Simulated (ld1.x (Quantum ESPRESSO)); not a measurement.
An all-electron radial function and its pseudo partner (francium (Fr))

Columns: radius, all-electron u(r) and pseudo u(r) of the 7p shell (level -0.80 eV) of francium in the configuration [Rn] 6d0 7s0.75 7p0.25; PBE, scalar-relativistic, TM semilocal scheme, ld1.x (Quantum ESPRESSO) 7.5.

| r (bohr) | all-electron | pseudo |
| --- | --- | --- |
| 0.210 | 0.0220 | -0.0121 |
| 0.420 | 0.0036 | -0.0437 |
| 0.630 | -0.0784 | -0.0828 |
| 0.840 | -0.0519 | -0.1149 |
| 1.050 | 0.0209 | -0.1299 |
| 1.260 | 0.0867 | -0.1262 |
| 1.470 | 0.1273 | -0.1099 |
| 1.680 | 0.1423 | -0.0894 |
| 1.890 | 0.1366 | -0.0712 |
| 2.100 | 0.1162 | -0.0581 |
| 2.310 | 0.0863 | -0.0506 |
| 2.520 | 0.0509 | -0.0487 |
| 2.730 | 0.0128 | -0.0524 |
| 2.940 | -0.0257 | -0.0624 |
| 3.150 | -0.0635 | -0.0796 |
| 3.360 | -0.0997 | -0.1043 |
| 3.570 | -0.1338 | -0.1344 |
| 3.780 | -0.1656 | -0.1656 |
| 3.990 | -0.1948 | -0.1948 |
| 4.200 | -0.2215 | -0.2215 |
| 4.410 | -0.2458 | -0.2458 |
| 4.620 | -0.2676 | -0.2676 |
| 4.830 | -0.2871 | -0.2871 |
| 5.040 | -0.3045 | -0.3045 |
| 5.250 | -0.3198 | -0.3198 |
| 5.460 | -0.3331 | -0.3331 |

**Question.** How many radial nodes do the two functions have?

**Answer.** The all-electron 7p function has n − l − 1 = 5 (the table is too coarse to show those close to the nucleus); the pseudo-wave has 0, since the states of the same l below it are removed with the core.

**Question.** At about which radius was the pseudo-wave matched?

**Answer.** 3.85 bohr, where the columns begin to agree (steps of 0.21 bohr).

**Question.** Is the pseudo-wave norm-conserving?

**Answer.** Yes: the TM semilocal scheme keeps the norm inside the radius equal to the all-electron one, which fixes the energy derivative of the logarithmic derivative at the level.

Cost: the run behind this took 2.2 s (wall time) on one thread (processor not recorded).
